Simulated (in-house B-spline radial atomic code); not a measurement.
# Hs⁷⁸⁺: [Ne] 3s1 3p6 3d10 4s2 4p1 (with a hole in an inner shell)

All numbers are computed (Dirac-Hartree-Fock, average of configuration; Fermi nucleus of rms radius 5.96664 fm) with an all-electron radial atomic-structure program (B-spline basis), not measured.

Effective charges: Z_r = [3n² - l(l+1)]/(2<r>) from the radius, Z_e = n√(-2ε) from the energy, and Slater's rules. Values are occupation-weighted means over j. An effective charge above Z reflects the relativistic contraction of the inner shells.

```json
{"shell": "1s", "electrons": "2", "ε (eV)": "-180400", "<r> (bohr)": "0.01052", "Z_r": "142.65", "Z_e": "115.15", "Slater": "107.70"}
{"shell": "2s", "electrons": "2", "ε (eV)": "-40796", "<r> (bohr)": "0.04308", "Z_r": "139.26", "Z_e": "109.52", "Slater": "103.85"}
{"shell": "2p", "electrons": "6", "ε (eV)": "-33868", "<r> (bohr)": "0.04218", "Z_r": "118.54", "Z_e": "99.78", "Slater": "103.85"}
{"shell": "3s", "electrons": "1", "ε (eV)": "-14800", "<r> (bohr)": "0.1118", "Z_r": "120.75", "Z_e": "98.94", "Slater": "97.10"}
{"shell": "3p", "electrons": "6", "ε (eV)": "-12821", "<r> (bohr)": "0.1173", "Z_r": "106.61", "Z_e": "92.09", "Slater": "97.10"}
{"shell": "3d", "electrons": "10", "ε (eV)": "-11186", "<r> (bohr)": "0.1092", "Z_r": "96.14", "Z_e": "86.02", "Slater": "87.85"}
{"shell": "4s", "electrons": "2", "ε (eV)": "-7285", "<r> (bohr)": "0.2215", "Z_r": "108.35", "Z_e": "92.56", "Slater": "82.85"}
{"shell": "4p", "electrons": "1", "ε (eV)": "-6569", "<r> (bohr)": "0.2348", "Z_r": "97.97", "Z_e": "87.89", "Slater": "82.85"}
```

The least bound orbital is 4p3/2 at -6302 eV, and it is also the most diffuse (<r> = 0.2444 bohr). The part-filled 3s shell lies below the filled 4s shell in orbital energy.

Spin-orbit splittings of the orbital energies (j = l + 1/2 above j = l - 1/2 when positive): 2p 8897 eV, 3p 2253 eV, 3d 409.5 eV, 4p 800.2 eV.

For the 1s electron the small component carries 18.8 % of the norm, the zero-frequency Breit interaction raises the level by 898.6 eV, self-energy by 702.9 eV, and vacuum polarisation lowers it by 229.7 eV.

The run behind this took 0.43 s (wall time) on one thread (processor not recorded).
